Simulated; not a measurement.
The nuclear charge of neutral livermorium is varied continuously with 116 electrons held in [Rn] 5f14 6d10 7s2 7p4 (a fixed model configuration). All-electron calculation, scalar-relativistic Kohn-Sham, r2SCAN, spin-polarised, spherical densities, finite nucleus; open shells are filled with parallel spins first (spin-orbit coupling, left out, can overturn this in heavy ions); meta-GGA in the generalised Kohn-Sham scheme; Fermi nuclear charge, rms radius 6.12 fm (estimated from 0.836 A^(1/3) + 0.57 fm). Program: a radial shooting solver on a logarithmic mesh with Libxc functionals. By the Hellmann-Feynman theorem dE/dZ = E(electron-nucleus)/Z, the electronic potential at the nucleus (averaged over a nucleus of fixed radius). The scalar-relativistic energy here is not variational (the density holds large components alone), so the two differ by a part that grows with Z.

| Z | E (hartree) | E(electron-nucleus)/Z (hartree) | HOMO | e(HOMO) (eV) | <r> HOMO (bohr) |
|---|---|---|---|---|---|
| 115.8 | -51406.2458 | -1200.26 | 7p | -2.942 | 3.218 |
| 115.9 | -51529.0335 | -1202.56 | 7p | -3.633 | 3.155 |
| 116 | -51652.0615 | -1204.86 | 7p | -4.344 | 3.097 |
| 116.1 | -51775.3303 | -1207.17 | 7p | -5.077 | 3.044 |
| 116.2 | -51898.8405 | -1209.49 | 7p | -5.828 | 2.995 |
| 116.3 | -52022.5928 | -1211.81 | 7p | -6.598 | 2.950 |
| 116.4 | -52146.5877 | -1214.14 | 7p | -7.385 | 2.907 |
| 116.5 | -52270.8259 | -1216.47 | 7p | -8.189 | 2.868 |
| 116.6 | -52395.3080 | -1218.81 | 7p | -9.010 | 2.830 |
| 116.7 | -52520.0345 | -1221.15 | 7p | -9.847 | 2.795 |
| 116.8 | -52645.0062 | -1223.50 | 7p | -10.699 | 2.761 |
| 116.9 | -52770.2236 | -1225.86 | 7p | -11.565 | 2.729 |
| 117 | -52895.6875 | -1228.22 | 7p | -12.447 | 2.698 |

The central difference of E at Z = 116 is -1231.484 hartree, to compare with the third column; the second derivative is -24.1 hartree.

Cost: 13 timed runs behind this took 0.33 to 0.35 s of wall time each (median 0.35 s), on one thread (processor not recorded).
